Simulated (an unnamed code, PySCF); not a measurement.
C$_{3}$H$_{8}$F$_{2}$GeO (SMILES C[CH2][Ge]([F])([F])[O]C), singlet, at a GFN2-xTB geometry, with bond 14-7 at 1.4 times its length. Base run: PySCF with CASSCF(2,3)/STO-3G.

PySCF was given this input:
```python
from pyscf import gto, scf, mcscf
import numpy

mol = gto.M(
    atom='''
C    -2.91833936    0.17527021   -0.03840230
C    -1.68133390    1.00383875    0.26804036
Ge    0.00912481   -0.02355332    0.00945637
F     0.10277902   -0.87689108   -1.52918171
F     0.17595344   -1.42764392    1.06128258
O     1.45131088    0.93016654    0.17501904
C     2.79244661    0.46155799    0.06939254
H    -2.90293622   -0.17365970   -1.06872431
H    -3.81173458    0.77856455    0.11233734
H    -2.97087214   -0.69384834    0.61386326
H    -1.68332231    1.34687575    1.30144323
H    -1.61796567    1.87510775   -0.38182314
H     2.99985461   -0.30651843    0.81613696
H     3.68674285    1.67398806    0.31525476
H     2.98803312    0.05508634   -0.92408941
''',
    basis='sto-3g',
    verbose=4,
)

mf = scf.RHF(mol)
mf.kernel()
mc = mcscf.CASSCF(mf, 3, 2)
mc.fix_spin_(ss=0.0)
mc.kernel()
occ = numpy.linalg.eigvalsh(mc.fcisolver.make_rdm1(mc.ci, mc.ncas, mc.nelecas))[::-1]
ss = mc.fcisolver.spin_square(mc.ci, mc.ncas, mc.nelecas)[0]
print('natural occupations', occ.round(4), ' <S^2>', round(ss, 4))
```

Programs used: unnamed code, PySCF; a row that names a program was run with it.

Variants of this job, named by their change:

| change | ΔE vs base (mEh) | natural occupations | <S^2> of the state |
|---|---|---|---|
| base | 0.000 | 1.91 0.08 0.00 | 0.00 |
| orbitals = fixed (CASCI) | … | … | 0.00 |
| active space = 10 electrons, 8 orbitals | -45.969 | 2.00 2.00 1.97 1.96 1.91 0.09 0.04 0.03 | 0.00 |
| active space = 6 electrons, 7 orbitals | -39.628 | 1.97 1.96 1.91 0.09 0.04 0.03 0.00 | 0.00 |
| active space = 8 electrons, 6 orbitals | … | … | 0.00 |
| correction = SC-NEVPT2 | -247.1 | 1.91 0.08 0.00 | 0.00 |
| fix_spin_ = off | 0.000 | 1.91 0.08 0.00 | 0.00 |
| code = unnamed | 0.023 | - | - |
| state_average = 2 states | … | - | - |
| conv_tol = 1e-5 | 0.133 | 1.91 0.09 0.00 | 0.00 |
| solver = newton | -0.001 | 1.91 0.08 0.00 | 0.00 |

Question: Fill in the missing entries.

Answer: 
- orbitals = fixed (CASCI), ΔE vs base (mEh): 35.661
- orbitals = fixed (CASCI), natural occupations: 1.99 0.01 0.00
- active space = 8 electrons, 6 orbitals, ΔE vs base (mEh): -14.116
- active space = 8 electrons, 6 orbitals, natural occupations: 2.00 2.00 1.98 1.92 0.09 0.02
- state_average = 2 states, ΔE vs base (mEh): 49.159

Active orbitals are taken around the Fermi level unless the row says otherwise; CASSCF can end in different local minima, and two programs can end on different orbitals. State-averaged rows give the lowest state.
